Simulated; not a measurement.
Input (B2PLYP/def2-TZVPD):

Input:
```yaml
crystal:
  periodic: [false, false, false]
  atoms:
    - {symbol: Be, position_ang: [-0.00000000, -0.00000000, -1.39842396]}
    - {symbol: Cl, position_ang: [0.00000000, 0.00000000, 0.32904093]}
basis:
  gaussian:
    orbitals: def2-TZVPD
hamiltonian:
  xc: {name: B2PLYP}
magnetization: {spin_polarized: true, initial_magnetization: 1}
correlation: {electrons: outside_noble_gas}
```

End of the output:

```
WARN dft: RAYON_NUM_THREADS=1 ignored (pool sized by the plan → 1); use --threads N
Functional definition: B2PLYP
integrals: 0.02 GiB planned
443 factors; integrals over basis functions are off by at most 9.3e-4 eV
mean field: 0.18 GiB planned
mean field evaluation 1: about -12917.7129 eV, gradient 9.3e0 eV
mean field evaluation 2: about -12917.7523 eV, gradient 9.4e0 eV
mean field evaluation 4: about -12918.5136 eV, gradient 1.0e0 eV
mean field evaluation 8: about -12918.5350 eV, gradient 4.0e-2 eV
mean field evaluation 16: about -12918.5350 eV, gradient 2.0e-5 eV
mean field -12918.53500022 eV, -474.7474047606 hartree, gradient 2.4e-6 eV, S^2 0.750934; 0 other end points of the search recorded, 0 dependent functions left out
6 core orbitals not correlated
reference -12918.53512891 eV, -474.7474094900 hartree; 5, 4 occupied and 57, 58 virtual orbitals, 443 factors
second order -6.84745520 eV of doubles, -0.00000000 eV of singles
Total energy: -12920.38394182 eV, -474.8153521110 hartree
```
